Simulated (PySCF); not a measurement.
C6H15Ge (SMILES C[CH2][Ge]([CH2]C)[CH2]C), doublet, at a GFN2-xTB geometry. Base run: HF/STO-3G in PySCF.

Input for PySCF:
```python
from pyscf import gto, scf

mol = gto.Mole()
mol.atom = '''
    C    -1.57145872   -2.22150581    0.50969305
    C    -0.91245259   -1.81003440   -0.79572773
    Ge    0.12284013   -0.04244397   -0.62153642
    C    -1.27114751    1.29773669    0.07701204
    C    -0.71820881    2.68061609    0.36771047
    C     1.39590716   -0.35918176    0.96575665
    C     2.63117550    0.52419284    0.98083164
    H    -2.06971566   -3.18549676    0.39762252
    H    -0.83442010   -2.31321421    1.30514925
    H    -2.31784538   -1.49110771    0.81428645
    H    -0.21367059   -2.58178824   -1.12011506
    H    -1.66357524   -1.70263136   -1.57837238
    H    -2.08559551    1.36184177   -0.64482459
    H    -1.66887252    0.85558435    0.99195532
    H     0.07903594    2.62772987    1.10646475
    H    -1.49685001    3.33713303    0.75788393
    H    -0.31609015    3.13257028   -0.53717094
    H     0.80258919   -0.18947991    1.86580780
    H     1.69259015   -1.40829896    0.94840887
    H     2.35619036    1.57694453    0.98932034
    H     3.24136662    0.34191919    0.09825833
    H     3.24108864    0.32555962    1.86283402
'''
mol.basis = 'sto-3g'
mol.spin = 1
mol.verbose = 4
mol.build()

mf = scf.UHF(mol)
mf.kernel()
```

The base run was repeated with changes; each row names its change, and settings that it needs were set with it.

| change | basis functions | E (Eh) | HOMO (eV) | dipole (D) |
|---|---|---|---|---|
| base | 63 | -2284.92784 | -6.40 | 0.98 |
| basis = cc-pVDZ-DK; relativity = spin-free X2C | 186 | -2333.01401 | -8.32 | 0.19 |
| basis = jorge-DZP-DKH; relativity = spin-free X2C | 208 | -2332.99972 | -8.32 | 0.10 |
| basis = x2c-SVPall; relativity = none | 191 | -2302.28247 | -8.45 | 0.15 |
| basis = cc-pVDZ-DK; relativity = none | 186 | -2299.33260 | -8.36 | 0.17 |
| basis = x2c-SVPall; relativity = spin-free X2C; nucleus = Gaussian (with mol.nucmod = 'G') | 191 | -2332.55126 | -8.38 | 0.15 |
| basis = jorge-DZP-DKH; relativity = spin-free X2C; nucleus = Gaussian (with mol.nucmod = 'G') | 208 | -2332.98783 | -8.32 | 0.10 |
| basis = cc-pVDZ-DK; relativity = spin-free X2C; nucleus = Gaussian (with mol.nucmod = 'G') | 186 | -2333.00238 | -8.32 | 0.19 |
| basis = jorge-DZP-DKH; relativity = none | 208 | -2306.17735 | -8.36 | 0.11 |
| basis = x2c-SVPall; relativity = spin-free X2C | 191 | -2332.56160 | -8.38 | 0.15 |

Absolute energies of different levels of theory aren't comparable as measures of quality.

Open shells are given as the SCF converged; they aren't shown to be the lowest states, and a large step between rows can be another state.

Basis sets contracted for a relativistic Hamiltonian are a mismatch without it, so the rows without relativity aren't non-relativistic limits. No row has spin-orbit coupling; sets with core potentials leave out the core electrons.
